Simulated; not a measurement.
System: HgI₂, charge 0, multiplicity 1. 
Coordinates optimised at B3LYP-D3(BJ)/def2-TZVP:
```
Hg
I 1 2.6116
I 1 2.6116 2 180.00
```
Charge 0, spin multiplicity 1.

Quantity: vertical ionisation energy (to the doublet state of charge +1; each state is the SCF solution reached for its spin), in eV. Correlated levels leave the core frozen; radicals and triplets are spin-unrestricted; no spin-orbit term is included. The frozen core is the preceding noble-gas configuration, with the filled d and f shells of earlier blocks. Elements after Kr use the def2 effective core potentials (scalar-relativistic). CBS marks a two-point X^-3 extrapolation of the correlation energy; Hartree-Fock from the larger set.

| level | program | vertical ionisation energy (eV) |
|---|---|---|
| HF/def2-SVPD | unnamed code | 9.02 |
| HF/def2-TZVPPD | unnamed code | 8.94 |
| HF/def2-QZVPPD | unnamed code | 8.91 |
| SVWN5/def2-TZVPD | unnamed code | 9.35 |
| PBE/def2-TZVPD | unnamed code | 9.12 |
| r2SCAN/def2-TZVPD | unnamed code | 9.32 |
| B3LYP/def2-TZVPD | unnamed code | 9.42 |
| PBE0/def2-TZVPD | unnamed code | 9.50 |
| BHLYP/def2-TZVPD | unnamed code | 9.70 |
| CAM-B3LYP/def2-TZVPD | unnamed code | 9.81 |
| wB97M-V/def2-TZVPD | unnamed code | 9.80 |
| wB97X-V/def2-TZVPD | unnamed code | 9.88 |
| B2PLYP/def2-TZVPD | unnamed code | 9.65 |
| MP2/def2-SVPD | unnamed code | 9.74 |
| RI-MP2/def2-TZVPPD | unnamed code | 9.80 |
| RI-MP2/def2-QZVPPD | unnamed code | 9.92 |
| RI-MP2/CBS(def2-TZVPPD,def2-QZVPPD) | unnamed code | 10.02 |
| SCS-MP2/def2-SVPD | unnamed code | 9.66 |
| CCSD/def2-SVPD | unnamed code | 9.60 |
| CCSD(T)/def2-SVPD | unnamed code | 9.59 |
